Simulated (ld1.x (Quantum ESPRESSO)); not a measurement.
Scattering properties, PAW potential for Cm (Z = 96)

| Property | Result |
| --- | --- |
| Element | curium (Cm) |
| Generator | ld1.x (Quantum ESPRESSO) 7.5 |
| Type | PAW |
| Functional | LDA (PZ) |
| Relativity | scalar-relativistic |
| Frozen core | [Xe] 4f14 5d10 |
| Valence charge | 18 |
| Reference configuration | 5f7 6s2 6p6 6d1 7s2 7p0 |
| Partial waves | 6s (bound): rcut 1.75, rcutus 1.85 bohr; 7s (bound): rcut 1.75, rcutus 1.85 bohr; 6p (bound): rcut 2.60, rcutus 3.40 bohr; 7p (bound, empty): rcut 2.60, rcutus 3.40 bohr; 6d (bound): rcut 2.55, rcutus 2.85 bohr; 6d channel at 0.9 Ry: rcut 2.55, rcutus 2.85 bohr; 5f (bound): rcut 1.05, rcutus 1.15 bohr; 5f channel at 0.25 Ry: rcut 1.05, rcutus 1.15 bohr |
| Local potential | all-electron potential smoothed inside 2.45 bohr (lloc = -1) |
| Core correction | a·sin(br)/r model core, default radius (ld1.x builds one for every PAW set, though the input has nlcc=.false.) |
| Augmentation charge | BESSEL, radius 0.90 bohr |

The phase is arctan(r·u′/u) with u = r·R(r), unwrapped; energies in Ry, scanned from -6 to 5 Ry. A pole is an energy at which the radial function vanishes at the test radius. The pseudo phase is shifted by a multiple of π to meet the all-electron one at the reference energy, and phase errors are pseudo minus all-electron; the curves can meet again beyond the range given. Levels narrower than the energy grid can be missing from the lists of poles.

```tsv
channel	radius (bohr)	reference energy (Ry)	poles, all-electron	poles, pseudo	unbroken range about the reference energy with phases within 0.05 rad	phase error 1 Ry above the reference energy (rad)
p	3.69	-0.09	-1.88, 1.84	-1.88, -1.21, 1.46	-0.9 to 0.3	-0.070
d	3.69	-0.16	0.23, 3.73	0.23, 3.97	below 1.5	+0.000
f	3.69	-0.51	-0.49, 2.36	-0.49, 2.36	below 4.0	-0.000
```

The ghost test of this file was not conclusive. Its overlap operator is not positive definite in a basis up to 400 Ry (lowest eigenvalue s -6.40, p -0.59, d -6.43), so the file is unfit for use: the generalised eigenproblem breaks down once the basis is large enough, and its test numbers describe a broken file.

Phases in the f channel:

```tsv
E (Ry)	all-electron	pseudo
-6.00	1.463	1.463
-5.74	1.461	1.461
-5.48	1.459	1.459
-5.22	1.456	1.456
-4.96	1.453	1.453
-4.70	1.450	1.450
-4.44	1.447	1.447
-4.18	1.444	1.444
-3.92	1.440	1.440
-3.66	1.436	1.436
-3.40	1.431	1.431
-3.14	1.426	1.426
-2.88	1.421	1.421
-2.62	1.414	1.414
-2.36	1.407	1.407
-2.10	1.399	1.399
-1.84	1.389	1.389
-1.58	1.377	1.377
-1.32	1.363	1.363
-1.06	1.343	1.343
-0.80	1.311	1.311
-0.54	0.954	0.954
-0.28	-1.831	-1.831
-0.02	-1.895	-1.895
0.24	-1.977	-1.977
0.50	-2.122	-2.122
0.76	-2.457	-2.458
1.02	-3.323	-3.324
1.28	-4.127	-4.127
1.54	-4.431	-4.431
1.80	-4.568	-4.568
2.06	-4.649	-4.649
2.32	-4.705	-4.705
2.58	-4.751	-4.751
2.84	-4.796	-4.795
3.10	-4.845	-4.844
3.36	-4.910	-4.908
3.62	-5.015	-5.010
3.88	-5.248	-5.230
4.14	-6.027	-5.946
4.40	-7.156	-7.105
4.66	-7.510	-7.490
4.92	-7.643	-7.632
```

The calculation behind this needed 3.3 s on one thread (processor not recorded).
